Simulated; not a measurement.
Reactions of `F[CH]([GeH3])Br`.

Gas-phase electronic energies from the program, PBE0-D4/def2-TZVP geometries. CCSD(T)/CBS is the MP2 limit (def2-TZVPP, def2-QZVPP) plus CCSD(T) − MP2 in def2-TZVPP, frozen cores. This one scheme is used for every species. For Br, Ge outer-core shells are correlated without core-valence functions, which leaves a few kJ/mol of doubt a bond. Scalar relativity is left out up to krypton. One conformer a species, not always the lowest.

Question: Order these by ΔE at CCSD(T)/CBS, lowest first. (Estimate.)
A. `F[CH]([GeH3])Br` + `F[SiH]1CS1` → `F[Si@H]1S[C@@H]1[GeH3]` + `FCBr`
B. `F[CH]([GeH3])Br` + HCl → `FC(Cl)Br` + GeH₄
C. `F[CH]([GeH3])Br` + `N[SiH](O)O` → `O[SiH](O)[NH][GeH3]` + `FCBr`
D. `F[CH]([GeH3])Br` + `BS` → `BS[CH](F)[GeH3]` + HBr
E. `F[CH]([GeH3])Br` + `C[SiH2]O` → `C[SiH2][O][GeH3]` + `FCBr`

Answer: E (-0.65 eV), C (-0.37 eV), A (-0.25 eV), D (-0.10 eV), B (+0.46 eV).

Largest T1 diagnostic: 0.015, for `BS`.

Wall-clock times of runs on species here: PBE0-D4/def2-TZVP vibrational analysis (10 runs), 1.5 s to 2.5 min each. They ran on 2 to 4 threads of various AMD EPYC, Arm Neoverse and Intel Xeon processors (where recorded). Some shared hosts; development build.
